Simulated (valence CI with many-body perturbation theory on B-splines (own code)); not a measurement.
## Valence orbitals of Fm34+

Computed by valence CI with perturbative core correlation (CI+MBPT): six valence electrons over a frozen Dirac-Fock core [Kr] 4d10 4f14, radial functions for each j: 9 s, 9 p, 8 d, 6 f, 3 g, 1 h, with the one-electron correlation potential Σ1, the two-electron term Σ2, the three-electron term Σ3, Breit, model QED; selected CI, second order for the rest, scaled by the run's own slope (own B-spline code, finite nucleus).

The last digits are not significant, and no measured levels were compared; by estimate large intervals hold to a few tenths of a per cent, small ones and those within an open d or f shell to about a per cent. Among the levels kept, up to 320 cm⁻¹ of a level comes from second order outside the variational space, and about a tenth of that is noise between levels of different J, which matters for small intervals. The list stops below the first excitations out of the core.

These are the spectroscopic orbitals of the CI (the correlating ones are not listed), shaped by the core and the other valence electrons. h is the expectation value of the core's Dirac-Fock operator, without the valence repulsion; Σ1 is computed up to l = 3 at one energy for each symmetry, that of its lowest orbital but kept below the first core excitation, so for empty shells it is not the orbital's own correlation shift; Breit and QED include the response of the core.

| Orbital | h (hartree) | Σ1 (cm⁻¹) | Breit (cm⁻¹) | QED (cm⁻¹) | ⟨r⟩ (bohr) |
| --- | --- | --- | --- | --- | --- |
| 5s1/2 | -58.682 | -25898 | 12783 | 10027 | 0.5347 |
| 6s1/2 | -35.895 | -8735 | 5741 | 4544 | 0.8825 |
| 7s1/2 | -24.297 | -4150 | 3005 | 2425 | 1.319 |
| 8s1/2 | -17.557 | -2359 | 1805 | 1461 | 1.837 |
| 5p1/2 | -55.515 | -25970 | 19400 | 1523 | 0.5434 |
| 6p1/2 | -34.281 | -8797 | 8717 | 688 | 0.9050 |
| 7p1/2 | -23.375 | -4272 | 4618 | 376 | 1.351 |
| 8p1/2 | -16.981 | -2456 | 2808 | 229 | 1.881 |
| 5p3/2 | -50.71 | -19373 | 8868 | 1790 | 0.5993 |
| 6p3/2 | -31.959 | -7173 | 4171 | 847 | 0.9746 |
| 7p3/2 | -22.063 | -3624 | 2675 | 473 | 1.435 |
| 8p3/2 | -16.166 | -2130 | 1652 | 292 | 1.978 |
| 5d3/2 | -45.821 | -17082 | 6904 | -363 | 0.6194 |
| 6d3/2 | -29.414 | -6698 | 3327 | -170 | 1.019 |
| 7d3/2 | -20.581 | -3545 | 1915 | -96.8 | 1.498 |
| 5d5/2 | -44.934 | -15708 | 4485 | 8.7 | 0.6341 |
| 6d5/2 | -28.967 | -6279 | 2164 | 7.6 | 1.036 |
| 7d5/2 | -20.321 | -3344 | 1278 | 5.5 | 1.518 |
| 5f5/2 | -38.96 | -13255 | 2095 | -349 | 0.6635 |
| 6f5/2 | -25.912 | -5763 | 1128 | -181 | 1.093 |
| 5f7/2 | -38.721 | -12737 | 964 | -202 | 0.6692 |
| 6f7/2 | -25.786 | -5539 | 496 | -105 | 1.100 |
| 5g7/2 | -33.204 |  | 436 | -70.1 | 0.6850 |
| 5g9/2 | -33.175 |  | -39.6 | -34.6 | 0.6865 |

Among the shells of the start configuration 5s2 5p4, Σ1 is largest in size for 5p1/2, where it is 0.21 % of h.

Lowest root of each symmetry, sizes in configuration state functions:

```csv
J,Parity,Roots,Reference,Variational,Second order,Change by selected CI (cm⁻¹),Change by second order (cm⁻¹)
0,even,3,24,18762,741056,-16306,-21
1,even,2,46,42810,1973765,-14636,-47
2,even,3,65,42913,2653642,-14765,-41
0,odd,3,19,34605,832249,-24099,-26
1,odd,5,51,58577,2616051,-24383,-82
2,odd,5,66,54509,3636991,-24071,-199
3,odd,4,66,53209,4226057,-25125,-182
4,odd,3,56,51211,3998690,-24714,-202
```

Run time: the calculation behind this took 7 min of wall time on one thread of Intel Xeon at 2.3 GHz. The host was shared with other jobs, which can slow a run.
